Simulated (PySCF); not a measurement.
Excitations are Tamm–Dancoff values on a coarser integration grid. The basis has no diffuse functions, so Rydberg states are missing or too high.

# H₂B₃N (charge 0, multiplicity 1)

The numbers are results of PySCF 2.14.0 with PBE-D3(BJ)/def2-TZVP // B3LYP-D3(BJ)/def2-TZVP, not measurements. In this run the bonds changed from the drawn structure B1=BNB1.

```
Property                                                  Value
--------------------------------------  -----------------------
HOMO                                                   -4.96 eV
dipole moment                                            3.59 D
LUMO                                                   -3.90 eV
HOMO–LUMO gap                                           1.06 eV
S1 excitation (TDA)                                     1.97 eV
S1 oscillator strength                                    0.031
T1 excitation (TDA)                                     0.31 eV
S1–T1 gap (TDA)                                         1.66 eV
vertical ionisation energy (Delta-SCF)                  7.93 eV
total energy                                        -3543.37 eV
cost                                    roughly 80 core-seconds
```

```xyz
6

B      0.1172    -1.7132    -0.3344
B     -0.9440    -0.6720     0.2717
N     -0.6049     0.6414     0.0380
B      0.6624    -0.0871     0.1096
H     -0.9817     1.4900    -0.3574
H      1.7510     0.3408     0.2726
```
Charge 0, spin multiplicity 1.
